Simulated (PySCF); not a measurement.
Quadrupole couplings in SMILES [NH3]->[Ru+2]1234(<-[C-]#[O+])(<-[C-]#[O+])<-[cH]5[cH]->1[cH]->2[cH-]->3[cH]->45, [C$_{7}$H$_{8}$NO$_{2}$Ru]+

Cartesian coordinates in Å; atom numbers follow the order of the lines, from 1:
```xyz
19

Ru    0.0595    0.2094   -0.4022
C     0.8125    1.1011    1.4646
C     1.3478   -0.2290    1.3804
C     0.2697   -1.1421    1.3769
C    -0.9544   -0.3917    1.4971
C    -0.6081    0.9813    1.5803
H     1.3866    2.0246    1.5251
H     2.4046   -0.4881    1.3119
H     0.3554   -2.2277    1.3288
H    -1.9603   -0.8029    1.5760
H    -1.3083    1.8101    1.6898
C     1.5587    0.4229   -1.5304
O     2.5033    0.5799   -2.1452
C    -0.8452    1.5981   -1.2997
O    -1.3826    2.4778   -1.7826
N    -0.8066   -1.2787   -1.6993
H    -1.7805   -1.4691   -1.4575
H    -0.3099   -2.1695   -1.6440
H    -0.8049   -1.0131   -2.6856
```

Total charge +1.

Method: field gradients with picture change at PBE0/pcSseg-1 (x2c-TZVPall-2c with s functions decontracted on Ru), 2c X2C, spin–orbit coupling included (SNSO), gas phase, Gaussian nuclear model, PBE0-D3(BJ)/def2-SVP geometry; PySCF 2.14.0.

Quadrupole moments (barn): 17O -0.02558, 14N 0.02044.

**Question.** Give Vzz, the asymmetry η and eQq/h.

**Answer.** 
| nucleus | atoms | Vzz (au) | η | eQq/h (MHz) |
| --- | --- | --- | --- | --- |
| 17O | O13/O15 | -0.267 | 0.50 | 1.61 |
| 14N | N16 | -0.412 | 0.01 | -1.98 |

**Question.** What do the heavy atoms' gradients become without picture change?

**Answer.** 
| atoms | with picture change | without |
| --- | --- | --- |
| Ru1 | 1.544 | 1.538 |

Vzz in au. Without picture change the untransformed operator acts on decoupled orbitals, whose amplitude near the nucleus is too large, though p and d parts of opposite sign can make the total fall.

The PySCF run behind this (19 atoms in its input) took 12 min of wall time on one thread of Arm Neoverse V1, with a peak memory of 2.2 GiB. The host was shared with other jobs.
